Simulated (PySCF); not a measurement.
## Removing the step error of a finite difference

System: H3In (SMILES [InH3]), singlet, at a GFN2-xTB geometry (such geometries of metal compounds can be far from the true shape) (core potentials on In). Level: PBE0/def2-TZVP, polarisability in PySCF. Sums are taken with unrounded values, so a last digit can differ.

Second differences of the energy in a field along z gave a polarisability along z of 41.080 bohr³ at step 0.005 and 41.221 bohr³ at step 0.02 (atomic units).

Q: Extrapolate to zero step.

A: The leading error of a symmetric difference goes as h², so A(h) = A0 + c h². Then c = (41.221 - (41.080))/(0.02² - 0.005²) = 375 (atomic units) and A0 = 41.080 - c × 0.005² = 41.071 bohr³. The analytic value from the same program and level is 41.071 bohr³: the smaller step missed it by 0.009, the extrapolation by 0.000.
